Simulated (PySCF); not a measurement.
PySCF input file for B(H)2(Cl)(SH2) (BClH4S), SMILES BCl.S (of its parts, which are bonded in the computed structure), neutral, multiplicity 1, PBE/def2-TZVPD. Coordinates come from a PBE0-D3(BJ)/def2-TZVP optimisation.

```python
import numpy as np
from pyscf import gto, scf, dft, lo
from pyscf.data import radii
from pyscf.prop.polarizability import rks as pol

mol = gto.M(
    atom='''
    B     0.94189428    0.16146002    0.00000000
    H     1.56620443    0.03635153    1.01888574
    H     1.56620444    0.03635153   -1.01888575
    Cl   -0.23646144    1.55518749   -0.00000000
    S    -0.11339588   -1.54738567   -0.00000000
    H    -1.00385085   -1.28000988   -0.97354275
    H    -1.00385084   -1.28000988    0.97354276
    ''',
    basis='def2-TZVPD',
    charge=0,
    spin=0,
    symmetry=True,
    max_memory=1600,
    verbose=4,
)
mf = dft.RKS(mol, xc='pbe').density_fit(auxbasis='def2-universal-jkfit')
mf.grids.level = 3
mf.conv_tol = 1e-10
mf.max_cycle = 100
mf.kernel()
mf.analyze()

# [left out here: the lines that compute and print the populations, bond orders and multipoles]
```

Log of the run:

```
PySCF version 2.14.0

[INPUT] verbose = 4
[INPUT] num. atoms = 7
[INPUT] num. electrons = 42
[INPUT] charge = 0
[INPUT] spin (= nelec alpha-beta = 2S) = 0
[INPUT] symmetry True subgroup None
[INPUT] Mole.unit = angstrom
[INPUT] Symbol           X                Y                Z      unit          X                Y                Z       unit  Magmom
[INPUT]  1 B      0.941894280000   0.161460020000   0.000000000000 AA    1.779922227494   0.305115217867   0.000000000000 Bohr   0.0
[INPUT]  2 H      1.566204430000   0.036351530000   1.018885740000 AA    2.959697427781   0.068694435909   1.925415000825 Bohr   0.0
[INPUT]  3 H      1.566204440000   0.036351530000  -1.018885750000 AA    2.959697446678   0.068694435909  -1.925415019722 Bohr   0.0
[INPUT]  4 Cl    -0.236461440000   1.555187490000   0.000000000000 AA   -0.446847360620   2.938878428450   0.000000000000 Bohr   0.0
[INPUT]  5 S     -0.113395880000  -1.547385670000   0.000000000000 AA   -0.214287156854  -2.924135125377   0.000000000000 Bohr   0.0
[INPUT]  6 H     -1.003850850000  -1.280009880000  -0.973542750000 AA   -1.897003176412  -2.418868109937  -1.839729168056 Bohr   0.0
[INPUT]  7 H     -1.003850840000  -1.280009880000   0.973542760000 AA   -1.897003157515  -2.418868109937   1.839729186953 Bohr   0.0

nuclear repulsion = 131.821700696271
point group symmetry = Cs
symmetry origin: [8.99869555e-10 4.49934946e-10 0.00000000e+00]
symmetry axis x: [ 1.00000000e+00  1.28436797e-09 -3.06191810e-09]
symmetry axis y: [ 1.28436797e-09 -1.00000000e+00  1.66913723e-10]
symmetry axis z: [3.06191810e-09 1.66913648e-10 1.00000000e+00]
num. orbitals of irrep A' = 105
num. orbitals of irrep A" = 60
number of shells = 65
number of NR pGTOs = 240
number of NR cGTOs = 165
basis = def2-TZVPD
ecp = {}


[settings echo left out]
init E= -885.337100593948
HOMO (A') = -0.305764107021439  LUMO (A') = -0.0514041608625222  gap/eV = 6.92149
cycle= 1 E= -885.249372263636  delta_E= 0.0877  |g|= 0.348  |ddm|= 1.86
HOMO (A") = -0.16296578828328  LUMO (A") = -0.0758700612751486  gap/eV = 2.37000
cycle= 2 E= -885.186147541282  delta_E= 0.0632  |g|= 0.548  |ddm|= 1.05
HOMO (A") = -0.234213565259454  LUMO (A") = -0.0588190491502463  gap/eV = 4.77273
cycle= 3 E= -885.294682196481  delta_E= -0.109  |g|= 0.0509  |ddm|= 0.62
HOMO (A") = -0.2373723612315  LUMO (A") = -0.0625376143603962  gap/eV = 4.75750
cycle= 4 E= -885.29519183861  delta_E= -0.00051  |g|= 0.0276  |ddm|= 0.0689
HOMO (A") = -0.235551556089316  LUMO (A") = -0.06141098120235  gap/eV = 4.73861
cycle= 5 E= -885.295370001789  delta_E= -0.000178  |g|= 0.0053  |ddm|= 0.0268
HOMO (A") = -0.235626499858645  LUMO (A") = -0.061410445949809  gap/eV = 4.74066
cycle= 6 E= -885.29537566004  delta_E= -5.66e-06  |g|= 0.00205  |ddm|= 0.00562
HOMO (A") = -0.235531918309388  LUMO (A") = -0.0614867126688683  gap/eV = 4.73601
cycle= 7 E= -885.295376737072  delta_E= -1.08e-06  |g|= 0.000626  |ddm|= 0.00194
HOMO (A") = -0.235546481505782  LUMO (A") = -0.0614366946985339  gap/eV = 4.73777
cycle= 8 E= -885.295376847767  delta_E= -1.11e-07  |g|= 7.2e-05  |ddm|= 0.000552
HOMO (A") = -0.235546005504963  LUMO (A") = -0.0614389958568857  gap/eV = 4.73769
cycle= 9 E= -885.295376849259  delta_E= -1.49e-09  |g|= 2.39e-05  |ddm|= 8.15e-05
HOMO (A") = -0.235547294321872  LUMO (A") = -0.0614403961868994  gap/eV = 4.73769
cycle= 10 E= -885.295376849433  delta_E= -1.73e-10  |g|= 5.57e-06  |ddm|= 2.13e-05
HOMO (A") = -0.235547112400656  LUMO (A") = -0.0614402249510348  gap/eV = 4.73769
cycle= 11 E= -885.295376849438  delta_E= -5.34e-12  |g|= 9.13e-07  |ddm|= 4.89e-06
HOMO (A") = -0.235547262863834  LUMO (A") = -0.0614402052454786  gap/eV = 4.73769
Extra cycle  E= -885.295376849437  delta_E= 5.68e-13  |g|= 1.11e-06  |ddm|= 1.55e-06
converged SCF energy = -885.295376849437
**** SCF Summaries ****
Total Energy =                        -885.295376849437389
Nuclear Repulsion Energy =             131.821700696271336
One-electron Energy =                -1483.237312549424132
Two-electron Energy =                  466.120235003715379
Two-electron Coulomb Energy =          525.189923298423764
DFT Exchange-Correlation Energy =      -59.069688294708378
HOMO-LUMO gap [eV] =                     4.737694353659458
Wave-function symmetry = A'
occupancy for each irrep:     A'   A"
                              16    5
**** MO energy ****
MO #1 (A' #1), energy= -100.623851990446 occ= 2
MO #2 (A' #2), energy= -88.1265388493469 occ= 2
MO #3 (A' #3), energy= -9.13894499084718 occ= 2
MO #4 (A' #4), energy= -7.75342209685016 occ= 2
MO #5 (A' #5), energy= -6.95964730296502 occ= 2
MO #6 (A' #6), energy= -6.95358052376453 occ= 2
MO #7 (A" #1), energy= -6.95285292288657 occ= 2
MO #8 (A' #7), energy= -6.51493940914973 occ= 2
MO #9 (A" #2), energy= -5.77404272963913 occ= 2
MO #10 (A' #8), energy= -5.77148733216501 occ= 2
MO #11 (A' #9), energy= -5.76618119856305 occ= 2
MO #12 (A' #10), energy= -0.759391689063264 occ= 2
MO #13 (A' #11), energy= -0.719181664330826 occ= 2
[...]
MO #158 (A" #59), energy= 8.87980931093173 occ= 0
MO #159 (A' #100), energy= 9.13101911821904 occ= 0
MO #160 (A" #60), energy= 10.7249383928705 occ= 0
MO #161 (A' #101), energy= 10.7844423843639 occ= 0
MO #162 (A' #102), energy= 11.1371186902118 occ= 0
MO #163 (A' #103), energy= 14.339972407229 occ= 0
MO #164 (A' #104), energy= 19.3035223793784 occ= 0
MO #165 (A' #105), energy= 25.4313693224049 occ= 0
 ** Mulliken pop on meta-lowdin orthogonal AOs  **
 ** Mulliken pop  **
pop of  0 B 1s            1.99961
pop of  0 B 2s            0.89454
pop of  0 B 3s            0.00416
pop of  0 B 4s            0.00028
pop of  0 B 5s            0.00013
pop of  0 B 6s            0.00054
pop of  0 B 2px           0.76166
pop of  0 B 2py           0.58821
pop of  0 B 2pz           1.05420
pop of  0 B 3px           0.00441
pop of  0 B 3py           0.00519
pop of  0 B 3pz           0.00384
pop of  0 B 4px           0.00024
pop of  0 B 4py           0.00022
pop of  0 B 4pz           0.00065
pop of  0 B 3dxy          0.00263
pop of  0 B 3dyz          0.00266
pop of  0 B 3dz^2         0.00210
pop of  0 B 3dxz          0.00102
pop of  0 B 3dx2-y2       0.00249
pop of  0 B 4dxy          0.00035
pop of  0 B 4dyz          0.00046
pop of  0 B 4dz^2         0.00026
pop of  0 B 4dxz          0.00043
pop of  0 B 4dx2-y2       0.00046
pop of  0 B 5dxy          0.00047
pop of  0 B 5dyz          0.00146
pop of  0 B 5dz^2         0.00008
pop of  0 B 5dxz          0.00070
pop of  0 B 5dx2-y2       0.00052
pop of  0 B 4f-3          0.00007
pop of  0 B 4f-2          0.00010
pop of  0 B 4f-1          0.00013
pop of  0 B 4f+0          0.00009
pop of  0 B 4f+1          0.00130
pop of  0 B 4f+2          0.00021
pop of  0 B 4f+3          0.00087
pop of  1 H 1s            0.97510
pop of  1 H 2s            0.00284
pop of  1 H 3s            0.00128
pop of  1 H 2px           0.00072
pop of  1 H 2py           0.00062
pop of  1 H 2pz           0.00050
pop of  1 H 3px           0.00064
pop of  1 H 3py           0.00135
pop of  1 H 3pz           0.00052
pop of  2 H 1s            0.97510
pop of  2 H 2s            0.00284
pop of  2 H 3s            0.00128
pop of  2 H 2px           0.00072
pop of  2 H 2py           0.00062
pop of  2 H 2pz           0.00050
pop of  2 H 3px           0.00064
pop of  2 H 3py           0.00135
pop of  2 H 3pz           0.00052
pop of  3 Cl 1s           1.99999
pop of  3 Cl 2s           1.99963
pop of  3 Cl 3s           1.83639
pop of  3 Cl 4s           0.00365
pop of  3 Cl 5s           0.00039
pop of  3 Cl 6s           0.00010
pop of  3 Cl 2px          1.99988
pop of  3 Cl 2py          1.99988
pop of  3 Cl 2pz          1.99990
pop of  3 Cl 3px          1.73040
pop of  3 Cl 3py          1.64947
pop of  3 Cl 3pz          1.95117
pop of  3 Cl 4px          0.00251
pop of  3 Cl 4py          0.00186
pop of  3 Cl 4pz          0.00379
pop of  3 Cl 5px          0.00020
pop of  3 Cl 5py          0.00030
pop of  3 Cl 5pz          0.00023
pop of  3 Cl 6px          0.00021
pop of  3 Cl 6py          0.00006
pop of  3 Cl 6pz          0.00025
pop of  3 Cl 7px          0.00010
pop of  3 Cl 7py          0.00006
pop of  3 Cl 7pz          0.00007
pop of  3 Cl 3dxy         0.00598
pop of  3 Cl 3dyz         0.00123
pop of  3 Cl 3dz^2        0.00229
pop of  3 Cl 3dxz         0.00070
pop of  3 Cl 3dx2-y2      0.00248
pop of  3 Cl 4dxy         0.00025
pop of  3 Cl 4dyz         0.00025
pop of  3 Cl 4dz^2        0.00017
pop of  3 Cl 4dxz         0.00019
pop of  3 Cl 4dx2-y2      0.00019
pop of  3 Cl 5dxy         0.00011
pop of  3 Cl 5dyz         0.00014
pop of  3 Cl 5dz^2        0.00016
pop of  3 Cl 5dxz         0.00013
pop of  3 Cl 5dx2-y2      0.00022
pop of  3 Cl 4f-3         0.00018
pop of  3 Cl 4f-2         0.00006
pop of  3 Cl 4f-1         0.00015
pop of  3 Cl 4f+0         0.00007
pop of  3 Cl 4f+1         0.00009
pop of  3 Cl 4f+2         0.00001
pop of  3 Cl 4f+3         0.00025
pop of  4 S 1s            1.99999
pop of  4 S 2s            1.99960
pop of  4 S 3s            1.62553
pop of  4 S 4s            0.00208
pop of  4 S 5s            0.00080
pop of  4 S 6s            0.00025
pop of  4 S 2px           1.99983
pop of  4 S 2py           1.99987
pop of  4 S 2pz           1.99981
pop of  4 S 3px           1.28490
pop of  4 S 3py           1.68408
pop of  4 S 3pz           1.09426
pop of  4 S 4px           0.00723
pop of  4 S 4py           0.00155
pop of  4 S 4pz           0.01128
pop of  4 S 5px           0.00035
pop of  4 S 5py           0.00023
pop of  4 S 5pz           0.00078
pop of  4 S 6px           0.00012
pop of  4 S 6py           0.00012
pop of  4 S 6pz           0.00002
pop of  4 S 7px           0.00010
pop of  4 S 7py           0.00007
pop of  4 S 7pz           0.00006
pop of  4 S 3dxy          0.00474
pop of  4 S 3dyz          0.00379
pop of  4 S 3dz^2         0.00173
pop of  4 S 3dxz          0.01592
pop of  4 S 3dx2-y2       0.00825
pop of  4 S 4dxy          0.00019
pop of  4 S 4dyz          0.00010
pop of  4 S 4dz^2         0.00042
pop of  4 S 4dxz          0.00213
pop of  4 S 4dx2-y2       0.00060
pop of  4 S 5dxy          0.00015
pop of  4 S 5dyz          0.00029
pop of  4 S 5dz^2         0.00007
pop of  4 S 5dxz          0.00020
pop of  4 S 5dx2-y2       0.00023
pop of  4 S 4f-3          0.00019
pop of  4 S 4f-2          0.00001
pop of  4 S 4f-1          0.00006
pop of  4 S 4f+0          0.00002
pop of  4 S 4f+1          0.00087
pop of  4 S 4f+2          0.00019
pop of  4 S 4f+3          0.00041
pop of  5 H 1s            0.85551
pop of  5 H 2s            0.00806
pop of  5 H 3s            0.00212
pop of  5 H 2px           0.00165
pop of  5 H 2py           0.00081
pop of  5 H 2pz           0.00270
pop of  5 H 3px           0.00101
pop of  5 H 3py           0.00091
pop of  5 H 3pz           0.00066
pop of  6 H 1s            0.85551
pop of  6 H 2s            0.00806
pop of  6 H 3s            0.00212
pop of  6 H 2px           0.00165
pop of  6 H 2py           0.00081
pop of  6 H 2pz           0.00270
pop of  6 H 3px           0.00101
pop of  6 H 3py           0.00091
pop of  6 H 3pz           0.00066
 [note: PySCF takes these on meta-Lowdin orbitals]
 ** Mulliken atomic charges  **
charge of    0B =     -0.33674
charge of    1H =      0.01644
charge of    2H =      0.01644
charge of    3Cl =     -0.19580
charge of    4S =      0.24652
charge of    5H =      0.12657
charge of    6H =      0.12657
Dipole moment(X, Y, Z, Debye): -1.77755, -3.68653, -0.00000
Mulliken charges [ 0.1292 -0.0153 -0.0153 -0.3273 -0.2192  0.2239  0.2239] spin [0. 0. 0. 0. 0. 0. 0.]
lowdin charges [-1.0969 -0.0089 -0.0089  0.4225  0.8326 -0.0702 -0.0702] spin [0. 0. 0. 0. 0. 0. 0.]
meta_lowdin charges [-0.3367  0.0164  0.0164 -0.1958  0.2465  0.1266  0.1266] spin [0. 0. 0. 0. 0. 0. 0.]
IAO charges [-0.3396  0.0163  0.0163 -0.1955  0.2515  0.1255  0.1255] spin [0. 0. 0. 0. 0. 0. 0.]
bond order B1-H2: Mayer 0.956, Wiberg (Lowdin) 0.850
bond order B1-H3: Mayer 0.956, Wiberg (Lowdin) 0.850
bond order H2-H3: Mayer -0.003, Wiberg (Lowdin) 0.123
bond order B1-Cl4: Mayer 0.924, Wiberg (Lowdin) 2.190
bond order H2-Cl4: Mayer 0.021, Wiberg (Lowdin) 0.177
bond order H3-Cl4: Mayer 0.021, Wiberg (Lowdin) 0.177
bond order B1-S5: Mayer 0.553, Wiberg (Lowdin) 1.326
bond order H2-S5: Mayer 0.034, Wiberg (Lowdin) 0.183
bond order H3-S5: Mayer 0.034, Wiberg (Lowdin) 0.183
bond order Cl4-S5: Mayer 0.064, Wiberg (Lowdin) 0.348
bond order B1-H6: Mayer 0.011, Wiberg (Lowdin) 0.155
bond order S5-H6: Mayer 0.896, Wiberg (Lowdin) 1.150
bond order B1-H7: Mayer 0.011, Wiberg (Lowdin) 0.155
bond order S5-H7: Mayer 0.896, Wiberg (Lowdin) 1.150
bond order H6-H7: Mayer 0.004, Wiberg (Lowdin) 0.134
dipole / D [-1.7776 -3.6865 -0.    ] traceless quadrupole (Buckingham) / D A [[-0.1767  3.2453 -0.    ]
 [ 3.2453 -1.7404 -0.    ]
 [-0.     -0.      1.9171]]
ESP charges [ 0.1207 -0.0634 -0.0634 -0.2908 -0.0721  0.1845  0.1845]
Isotropic polarizability 57.8293297383
Polarizability anisotropy 18.1920841535
```

Self-consistency was reached. Polarizabilities are in bohr³. The printed anisotropy is formed from the diagonal elements of the tensor only; it leaves out the xy element (2.62 bohr³), so it lies somewhat below the rotation-invariant anisotropy.
